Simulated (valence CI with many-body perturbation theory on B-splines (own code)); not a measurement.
## Bk¹⁵⁺: key properties

Level of theory: valence CI with perturbative core correlation (CI+MBPT): four valence electrons over a frozen Dirac-Fock core [Xe] 4f14 5d10, a basis of 8 s, 8 p, 9 d, 9 f, 6 g, 3 h, 2 i functions for each j, with the one-electron correlation potential Σ1 (screened to all orders), the two-electron term Σ2, the three-electron term Σ3, Breit, model QED; selected single and double excitations, second order for the rest (own B-spline code, finite nucleus).

No measured levels were compared; by estimate terms of the open shell hold to a few per cent of their energy, and close levels can change places; configurations with another count of f electrons can be misplaced by thousands of cm⁻¹. Core correlation moves these levels by up to 31000 cm⁻¹, and in measured spectra 5 to 20 % of such shifts remained as error; rates that hang on mixing are uncertain with them.

Levels are named by their leading jj configuration (3d3/2^4 stands for four electrons in 3d with j = 3/2), which in mixed levels can hold well under half, so a name can repeat and another be missing.

Rates and lifetimes use the calculated energies. Strong lines usually hold to 10 to 20 %, long lifetimes can be off by a factor of two.

Task: What is the ground level?

Result: (6s^2 6p1/2^2) J=0, composition 69 % 6s2.6p2 3P + 28 % 6s2.6p2 1S.

Task: How well does LS coupling describe the low levels?

Result: Among the lowest 20 levels the leading LS term, summed over configurations, holds 73 % on average. For single configurations the figures are 72 % in LS and 88 % in jj coupling. Terms mix most in the J = 4 level at 43582 cm⁻¹, where the leading one holds 38 %.

Task: Name the longest-lived excited levels whose lifetime is computed, and their main decay.

Result: (5f5/2 6s^2 6p1/2) J=2 at 27888 cm⁻¹ lives 1.65 s, mostly by M1 to (5f5/2 6s^2 6p1/2) J=3; (5f5/2^2 6s^2) J=2 at 67674 cm⁻¹ lives 102 ms, mostly by M1 to (5f5/2 6s^2 6p1/2) J=2; (5f5/2^2 6s^2) J=0 at 93151 cm⁻¹ lives 28.2 ms, mostly by E2 to (5f5/2 6s^2 6p1/2) J=2. The lifetime of (5f5/2 6s^2 6p1/2) J=3 is too uncertain to give, and may be longer.

Task: Among levels below 315470 cm⁻¹, which E1 lines absorb most strongly from the ground level?

Result: to (5f5/2 5f7/2 6s 6p1/2) J=1 at 32.49 nm, f = 0.00580; to (5f5/2^2 6s 6p1/2) J=1 at 33.05 nm, f = 0.00320; to (5f5/2^2 6s 6p1/2) J=1 at 36.22 nm, f = 0.00147.

Task: What is the ionisation energy?

Result: 276 eV; NIST lists 279 ± 14 eV (theoretical).

The calculation behind this took 15 min (wall time) on one thread of Arm Neoverse N1. The host was shared, so the time is rough.
